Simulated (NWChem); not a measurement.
System: AlH₅SO₂; SMILES of its parts S.[OH][AlH][OH]

```xyz
9

Al    -0.0258    -0.7717     0.4769
H      0.0624    -0.6684     2.0581
O      1.1405    -1.6287    -0.4440
H      1.9810    -1.9330    -0.1001
O     -1.5727    -0.6192    -0.2958
H     -1.8805    -1.2712    -0.9288
S      0.3010     1.7678    -0.1035
H     -0.8785     1.4158    -0.6828
H     -0.3060     2.1875     1.0289
```
Atoms are numbered in this order, from 1.

Program: NWChem. The geometry was optimised at PBE0/def2-SVP. Ions are spin-unrestricted doublets at the neutral geometry; other ion states weren't tried. Functional: LC-ωPBE (HJS hole) with def2-SVP; rows give the range parameter ω in 1/bohr.

```tsv
range parameter (1/bohr)	vertical ionisation energy, ΔSCF (eV)	−ε(HOMO) (eV)	ΔSCF minus −ε(HOMO) (eV)
0.05	9.23	6.94	2.29
0.10	9.30	7.66	1.64
0.30	10.09	9.79	0.30
0.40	10.47	10.46	0.01
0.80	11.08	11.67	-0.59
```
